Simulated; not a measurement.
Polarisabilities and homonuclear dispersion coefficients (atomic units). Level of theory: scalar-relativistic Kohn-Sham, LB94 model potential, spin-unpolarised, spherical densities, finite nucleus; Fermi nuclear charge, rms radius of each element as measured or else 0.836 A^(1/3) + 0.57 fm (a radial shooting solver on a logarithmic mesh with Libxc functionals). Response by self-consistent Sternheimer equations with the Hartree and adiabatic LDA kernel, the relativistic mass of each level held fixed and spin-orbit coupling left out. For heavy and open-shell atoms this level of theory can miss by tens of per cent. "Uncoupled" leaves out the induced potential. Quadrupole and octupole values are given only where no p, d or f shell is open.

species	configuration	alpha1 (bohr^3)	alpha1, uncoupled	C6	recommended alpha1
U+	[Rn] 5f3 7s2	66.61	125.0	-	-
V2+	[Ar] 3d3	4.322	5.518	13.16	-
Np	[Rn] 5f4 6d1 7s2	108.8	207.5	-	151 +/- 20
Re	[Xe] 4f14 5d5 6s2	47.42	96.84	520.5	62 +/- 3
Am+	[Rn] 5f7 7s1	43.89	85.51	-	-

Recommended values: Schwerdtfeger and Nagle, table of static dipole polarisabilities (2023 update), measured or computed.

Beside tabulated values, note that spin-unpolarised runs miss the spin-polarisation part of the exchange energy of open shells.

Run times: 5 timed runs behind this took 0.26 to 1 s of wall time each (median 0.87 s), on one thread (processor not recorded).
